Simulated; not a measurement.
Task: Successive ionisation energies (eV) of one element, from differences of total energies of ions in their ground configurations, starting at charge 66: 5118.9, 5209.3, 5459.1, 5548.0, 8731.0, 8916.3, 9103.0, 9291.1, 9480.6, 9671.4, 10149.4, 10350.7, 10553.4, 10757.4, 11318.2, 11492.1, 11666.1, 11840.2, 13503.9, 13703.5, 14140.9, 14322.7. Method: Dirac Kohn-Sham, PBE, spin-unpolarised, spherical densities, finite nucleus; open shells fill j = l - 1/2 first; Fermi nuclear charge, rms radius 5.84 fm (estimated from 0.836 A^(1/3) + 0.57 fm); computed with a radial shooting solver on a logarithmic mesh with Libxc functionals. Which element is it?

Result: Californium (Z = 98). The first species listed is Cf66+ in [Ar] 3d10 4s2 4p2, the last Cf87+ in [Ne] 3s1.

Cost: 23 timed runs behind this took 0.03 to 0.08 s of wall time each (median 0.06 s), on one thread (processor not recorded).
